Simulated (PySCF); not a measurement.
These 2 structures share the formula [C3H8Al]- (charge -1). Theory: PySCF, PBE0-D3(BJ)/def2-SVP geometry optimisation, gas phase. Energies are electronic, without zero-point or thermal terms, for one conformer each. No frequencies were run at this level. Point groups hold within 0.08 Å.

Question: Rank from lowest to highest electronic energy at this level (kcal/mol).
A. `[AlH3-][C](C)=C`
B. `[CH2:1]=[CH:2][CH2:3][AlH3-:4]` (charge -1) with C1–C2–C3–Al4 -105°

Answer: B (0.0), A (2.3).

Neighbours under 5.0 kcal/mol apart (C=C[CH2][AlH3-] and C=[C](C)[AlH3-]) can change places with a better method, another conformer or zero-point energy.

```json
{"SMILES": "C=C[CH2][AlH3-]", "E (Eh)": "-361.14131", "E rel (kcal/mol)": "0.0", "dipole about centre of mass (D)": "5.43", "point group": "C1", "A, B, C (MHz)": "14481, 2569, 2445"}
{"SMILES": "C=[C](C)[AlH3-]", "E (Eh)": "-361.13759", "E rel (kcal/mol)": "2.3", "dipole about centre of mass (D)": "5.53", "point group": "Cs", "A, B, C (MHz)": "8507, 3772, 2761"}
```

Q: How do the relative energies change in single points at PBE0/pcSseg-1 (no added dispersion term) on the same geometries?

A: 
| SMILES | PBE0-D3(BJ)/def2-SVP (kcal/mol) | PBE0/pcSseg-1 (kcal/mol) | shift |
| --- | --- | --- | --- |
| C=C[CH2][AlH3-] | 0.0 | 0.0 | 0.0 |
| C=[C](C)[AlH3-] | 2.3 | 2.2 | -0.1 |

Each column counts from its own lowest isomer. The order is unchanged; the largest shift is 0.1 kcal/mol.

Wall times with 12 atoms in the input: PBE0/pcSseg-1 NMR shielding (2 runs), 6.9 to 7.6 s each; PBE0-D3(BJ)/def2-SVP geometry optimisation (2 runs), 16 to 30 s each. They ran on one thread (processor not recorded). Each time covers all that its run computed.
